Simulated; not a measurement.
`C[CH2][Mg][Br]` + `C[SiH2]F` → `CC[SiH](C)F` + `[MgH][Br]`  (formal exchange of groups at a C–Mg bond)

Computed with an electronic-structure code on PBE0-D4/def2-TZVP structures; ΔE is electronic, products minus reactants. CBS: MP2 limit from def2 TZ/QZ plus the TZ coupled-cluster correction, frozen cores. Functionals use def2-TZVPP. B3LYP here is the variant with VWN-RPA as its local correlation; programs differ in this. HSE06 is defined as in plane-wave codes. For Br, Mg outer-core shells are correlated without core-valence functions, which leaves a few kJ/mol of doubt a bond. Scalar relativity is left out up to krypton. Each species was taken in one conformer, which may not be the lowest.

`C[CH2][Mg][Br]`:

```xyz
9

C     1.217    0.197   -0.013
C    -0.183    0.152   -0.628
Mg   -1.725   -0.458    0.637
Br   -3.456   -1.145    2.068
H     1.537   -0.783    0.353
H     1.975    0.526   -0.734
H     1.272    0.883    0.837
H    -0.450    1.141   -1.021
H    -0.187   -0.513   -1.500
```

`C[SiH2]F`:

Z-matrix (Å, degrees):
```
C
Si 1 1.853
H 1 1.094 2 110.1
H 1 1.092 2 111.0 3 -119.6
H 1 1.092 2 111.1 3 119.7
F 2 1.604 1 109.4 3 179.8
H 2 1.485 1 111.5 3 61.3
H 2 1.485 1 111.5 3 -61.7
```

`CC[SiH](C)F`:

Cartesian coordinates in Å:
```
C 0.643 -0.954 -1.408
C -0.291 -1.179 -0.221
Si -0.113 0.073 1.147
C -0.406 1.819 0.583
F 1.392 -0.017 1.712
H 0.517 -1.727 -2.170
H 0.457 0.010 -1.889
H 1.690 -0.967 -1.097
H -0.124 -2.172 0.213
H -1.338 -1.170 -0.547
H -1.015 -0.268 2.281
H 0.287 2.099 -0.215
H -1.425 1.933 0.203
H -0.273 2.522 1.408
```

`[MgH][Br]`:

Cartesian coordinates in Å:
```
Mg 0.110 -0.088 0.166
Br -1.070 0.856 -1.620
H 0.960 -0.768 1.454
```

| level | ΔE (kJ/mol) | difference from CCSD(T)/CBS |
| --- | --- | --- |
| LDA (SPW92) | -35.7 | -10.4 |
| B97M-V | -51.1 | -25.8 |
| ωB97X-V | -36.9 | -11.6 |
| B3LYP | -22.9 | 2.4 |
| HSE06 | -28.9 | -3.6 |
| CAM-B3LYP | -29.6 | -4.3 |
| RPA@PBE/def2-TZVPP | -26.9 | -1.6 |
| CCSD(T)/def2-SVP | -30.0 | -4.7 |
| CCSD(T)/def2-TZVPP | -29.2 | -3.9 |
| MP2/CBS(def2) | -22.5 | 2.8 |
| CCSD(T)/CBS | -25.3 | 0 |

Largest T1 diagnostic among the species: 0.010.

From PBE to PBE0 (25 % exact exchange), in def2-TZVPP and without D4, ΔE moves by −4.7 kJ/mol. At CCSD(T), def2-SVP lies −4.7 kJ/mol from the extrapolated value and def2-TZVPP −3.9 kJ/mol. In def2-TZVPP, CCSD(T) changes the Hartree–Fock value by +4.6 kJ/mol (the triples alone add +0.6 kJ/mol) and MP2 changes it by +7.5 kJ/mol.

CCSD(T)/CBS has its own doubt, a few kJ/mol and more with outer-core shells, so smaller differences from it don't rank the levels.

Wall times of runs on species here (3 to 14 atoms): PBE0-D4/def2-TZVPP single point (4 runs), 0.7 to 2.2 s each on 2 to 4 threads; CCSD(T)/def2-SVP single point (4 runs), 0.76 to 5.5 s each on 2 to 4 threads; B97M-V/def2-TZVPP single point (4 runs), 2.1 to 6.5 s each on 2 to 4 threads; PBE0-D4/def2-TZVP relaxation (4 runs), 3.5 to 16 s each on 2 to 4 threads; CCSD(T)/def2-TZVPP single point (4 runs), 1.9 to 82 s each on 2 to 4 threads, plus one NVIDIA H100 GPU for one of the runs; PBE0-D4/def2-TZVP vibrational analysis (4 runs), 14 s to 1.7 min each on 2 to 4 threads. They ran on various AMD EPYC and Intel Xeon processors. The hosts and some GPUs were shared with other jobs. The program was a development build.
